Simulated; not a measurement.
Values are calculated unless marked as measured or tabulated.
Fm79+, configuration [Ar] 3d3.

Level of theory: scalar-relativistic Kohn-Sham, exchange-only LDA, spin-polarised, spherical densities, point nucleus; open shells are filled with parallel spins first (spin-orbit coupling, left out, can overturn this in heavy ions) (a radial shooting solver on a logarithmic mesh with Libxc functionals).

Energy parts (eV):
| part | energy |
|---|---|
| total | -738986.04 |
| kinetic | 948658.42 |
| electron-nucleus | -1753301.17 |
| Hartree | 73106.91 |
| exchange | -7450.20 |

Orbitals (lengths in bohr, moments of r in powers of bohr; <r^-3> diverges for s and p1/2; r(90%) holds 90 % of the orbital's charge):
orbital  occ.  eigenvalue (eV)  <r^-3>  r(90%)
1s up       1        -149700.6       -  0.0224
1s down     1        -149700.0       -  0.0224
2s up       1        -34270.02       -  0.0784
2s down     1        -34248.43       -  0.0783
2p up       3        -28806.68   69230  0.0782
2p down     3        -28787.02   69320  0.0782
3s up       1        -13145.24       -   0.182
3s down     1        -13116.16       -   0.183
3p up       3        -11605.43   19550   0.192
3p down     3        -11577.83   19490   0.192
3d up       3        -10617.07    2041   0.177
3d down     0        -10583.21    2038   0.177

The highest occupied level is 3d up at -10617.1 eV. Spin moment in Bohr magnetons: 3.

The calculation behind this took 0.14 s (wall time) on one thread (processor not recorded).
